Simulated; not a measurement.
Np I, configuration [Rn] 5f4 6d1 7s1 7p1 (not the ground configuration). All-electron calculation, scalar-relativistic Kohn-Sham, exchange-only LDA, spin-polarised, spherical densities, finite nucleus; open shells are filled with parallel spins first (spin-orbit coupling, left out, can overturn this in heavy ions); Fermi nuclear charge, rms radius 5.7436 fm. Program: a radial shooting solver on a logarithmic mesh with Libxc functionals.

X-ray form factor f0, the Fourier transform of the density (f0(0) = 93):

sin(theta)/lambda (1/angstrom),f0 (electrons)
0.05,91.072
0.1,87.044
0.15,82.579
0.2,78.034
0.25,73.580
0.3,69.382
0.4,62.039
0.5,55.960
0.6,50.780
0.8,42.330
1,35.875
1.25,29.664
1.5,24.723
2,17.903

The run behind this took 0.32 s on one thread (processor not recorded).
